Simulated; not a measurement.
All-electron atom: the rhenium ion Re4+ in [Xe] 4f14 5d3.

Method: Dirac Kohn-Sham, PBE, spin-unpolarised, spherical densities, finite nucleus; open shells fill j = l - 1/2 first; Fermi nuclear charge, rms radius 5.3698 fm; computed with a radial shooting solver on a logarithmic mesh with Libxc functionals.

Energy parts (eV):
| part | energy |
|---|---|
| total | -454747.32 |
| kinetic | 514001.64 |
| electron-nucleus | -1134300.86 |
| Hartree | 174574.20 |
| exchange-correlation | -9022.31 |

Orbitals (lengths in bohr, moments of r in powers of bohr; <r^-3> diverges for s and p1/2; r(max) is where P^2 peaks):
| orbital | occ. | eigenvalue (eV) | <r^2> | r(max) | <r^-3> | <1/r> |
|---|---|---|---|---|---|---|
| 1s1/2 | 2 | -71576.75 | 0.0004481 | 0.01124 | - | 88.71 |
| 2s1/2 | 2 | -12438.79 | 0.006819 | 0.06473 | - | 21.63 |
| 2p1/2 | 2 | -11906.62 | 0.004859 | 0.04802 | - | 21.60 |
| 2p3/2 | 4 | -10467.00 | 0.006057 | 0.05496 | 17110 | 18.04 |
| 3s1/2 | 2 | -2913.709 | 0.04448 | 0.1822 | - | 7.942 |
| 3p1/2 | 2 | -2675.570 | 0.04075 | 0.1705 | - | 7.858 |
| 3p3/2 | 4 | -2362.927 | 0.04730 | 0.1847 | 3891 | 6.936 |
| 3d3/2 | 4 | -1962.082 | 0.03659 | 0.1445 | 674.2 | 6.831 |
| 3d5/2 | 6 | -1894.212 | 0.03838 | 0.1485 | 570.6 | 6.614 |
| 4s1/2 | 2 | -643.0815 | 0.2193 | 0.4131 | - | 3.342 |
| 4p1/2 | 2 | -543.6127 | 0.2256 | 0.4125 | - | 3.232 |
| 4p3/2 | 4 | -470.6811 | 0.2604 | 0.4423 | 908.7 | 2.911 |
| 4d3/2 | 4 | -307.1737 | 0.2821 | 0.4382 | 138.6 | 2.699 |
| 4d5/2 | 6 | -293.6963 | 0.2951 | 0.4475 | 114.8 | 2.622 |
| 4f5/2 | 6 | -87.8790 | 0.4087 | 0.4144 | 21.62 | 2.183 |
| 4f7/2 | 8 | -85.3607 | 0.4213 | 0.4192 | 20.59 | 2.152 |
| 5s1/2 | 2 | -128.8493 | 1.190 | 0.9372 | - | 1.314 |
| 5p1/2 | 2 | -98.4559 | 1.419 | 1.000 | - | 1.191 |
| 5p3/2 | 4 | -87.1068 | 1.660 | 1.080 | 139.8 | 1.082 |
| 5d3/2 | 3 | -46.3042 | 2.863 | 1.328 | 12.93 | 0.8144 |
| 5d5/2 | 0 | -45.0726 | 3.001 | 1.361 | 10.60 | 0.7928 |

The highest occupied level is 5d3/2 at -46.304 eV. The electron density at the nucleus is 1.547e+06 e/bohr^3.

Time and hardware: the run behind this took 0.16 s on one thread (processor not recorded).
